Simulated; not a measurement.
Values are calculated unless marked as measured or tabulated.
The indium ion In4+, configuration [Kr] 4d7 5p2 (not the ground configuration).

Code: a radial shooting solver on a logarithmic mesh with Libxc functionals. Model: Dirac Kohn-Sham, PBEsol, spin-unpolarised, spherical densities, point nucleus; open shells fill j = l - 1/2 first.

Energy parts (eV):
part                       energy
total                 -159844.339
kinetic                167971.754
electron-nucleus      -385163.988
Hartree                 61560.586
exchange-correlation    -4212.690

Orbitals (lengths in bohr, moments of r in powers of bohr; r(90%) holds 90 % of the orbital's charge):
[
 {"orbital": "1s1/2", "occ.": "2", "eigenvalue (eV)": "-27788.20", "<r^2>": "0.001195", "r(90%)": "0.0534", "<1/r>": "51.84", "small-component weight": "3.23e-02"},
 {"orbital": "2s1/2", "occ.": "2", "eigenvalue (eV)": "-4217.006", "<r^2>": "0.01943", "r(90%)": "0.199", "<1/r>": "12.00", "small-component weight": "6.81e-03"},
 {"orbital": "2p1/2", "occ.": "2", "eigenvalue (eV)": "-3937.588", "<r^2>": "0.01446", "r(90%)": "0.178", "<1/r>": "11.98", "small-component weight": "6.83e-03"},
 {"orbital": "2p3/2", "occ.": "4", "eigenvalue (eV)": "-3726.904", "<r^2>": "0.01577", "r(90%)": "0.185", "<1/r>": "11.19", "small-component weight": "6.54e-03"},
 {"orbital": "3s1/2", "occ.": "2", "eigenvalue (eV)": "-853.4475", "<r^2>": "0.1390", "r(90%)": "0.513", "<1/r>": "4.227", "small-component weight": "1.95e-03"},
 {"orbital": "3p1/2", "occ.": "2", "eigenvalue (eV)": "-740.7496", "<r^2>": "0.1339", "r(90%)": "0.511", "<1/r>": "4.136", "small-component weight": "1.90e-03"},
 {"orbital": "3p3/2", "occ.": "4", "eigenvalue (eV)": "-702.6450", "<r^2>": "0.1426", "r(90%)": "0.527", "<1/r>": "3.943", "small-component weight": "1.82e-03"},
 {"orbital": "3d3/2", "occ.": "4", "eigenvalue (eV)": "-503.3005", "<r^2>": "0.1233", "r(90%)": "0.509", "<1/r>": "3.787", "small-component weight": "1.70e-03"},
 {"orbital": "3d5/2", "occ.": "6", "eigenvalue (eV)": "-495.4835", "<r^2>": "0.1259", "r(90%)": "0.514", "<1/r>": "3.737", "small-component weight": "1.68e-03"},
 {"orbital": "4s1/2", "occ.": "2", "eigenvalue (eV)": "-182.2282", "<r^2>": "0.7874", "r(90%)": "1.21", "<1/r>": "1.671", "small-component weight": "5.35e-04"},
 {"orbital": "4p1/2", "occ.": "2", "eigenvalue (eV)": "-144.7249", "<r^2>": "0.8803", "r(90%)": "1.29", "<1/r>": "1.562", "small-component weight": "4.80e-04"},
 {"orbital": "4p3/2", "occ.": "4", "eigenvalue (eV)": "-137.6746", "<r^2>": "0.9346", "r(90%)": "1.33", "<1/r>": "1.503", "small-component weight": "4.57e-04"},
 {"orbital": "4d3/2", "occ.": "4", "eigenvalue (eV)": "-78.0832", "<r^2>": "1.293", "r(90%)": "1.60", "<1/r>": "1.257", "small-component weight": "3.36e-04"},
 {"orbital": "4d5/2", "occ.": "3", "eigenvalue (eV)": "-77.0326", "<r^2>": "1.318", "r(90%)": "1.62", "<1/r>": "1.242", "small-component weight": "3.30e-04"},
 {"orbital": "4f5/2", "occ.": "0", "eigenvalue (eV)": "-22.8676", "<r^2>": "5.697", "r(90%)": "3.53", "<1/r>": "0.5983", "small-component weight": "8.50e-05"},
 {"orbital": "4f7/2", "occ.": "0", "eigenvalue (eV)": "-22.8384", "<r^2>": "5.723", "r(90%)": "3.54", "<1/r>": "0.5963", "small-component weight": "8.44e-05"},
 {"orbital": "5s1/2", "occ.": "0", "eigenvalue (eV)": "-51.0236", "<r^2>": "4.375", "r(90%)": "2.82", "<1/r>": "0.6648", "small-component weight": "1.21e-04"},
 {"orbital": "5p1/2", "occ.": "2", "eigenvalue (eV)": "-41.1870", "<r^2>": "5.433", "r(90%)": "3.15", "<1/r>": "0.5925", "small-component weight": "9.97e-05"},
 {"orbital": "5p3/2", "occ.": "0", "eigenvalue (eV)": "-40.0414", "<r^2>": "5.704", "r(90%)": "3.22", "<1/r>": "0.5760", "small-component weight": "9.59e-05"},
 {"orbital": "5d3/2", "occ.": "0", "eigenvalue (eV)": "-26.0903", "<r^2>": "9.397", "r(90%)": "4.17", "<1/r>": "0.4498", "small-component weight": "6.48e-05"},
 {"orbital": "5d5/2", "occ.": "0", "eigenvalue (eV)": "-25.9349", "<r^2>": "9.509", "r(90%)": "4.19", "<1/r>": "0.4471", "small-component weight": "6.43e-05"},
 {"orbital": "6p1/2", "occ.": "0", "eigenvalue (eV)": "-19.2731", "<r^2>": "20.64", "r(90%)": "6.02", "<1/r>": "0.3088", "small-component weight": "3.91e-05"},
 {"orbital": "6p3/2", "occ.": "0", "eigenvalue (eV)": "-18.8930", "<r^2>": "21.40", "r(90%)": "6.12", "<1/r>": "0.3027", "small-component weight": "3.81e-05"}
]

The highest occupied level is 5p1/2 at -41.187 eV. The configuration is held as typed, so some empty levels lie below it. Summed over all electrons, <r^2> = 29.56 bohr^2, which gives a Langevin (diamagnetic) susceptibility term of -23.4 x 10^-6 cm^3/mol.

Cost: the run behind this took 0.11 s (wall time) on one thread (processor not recorded).
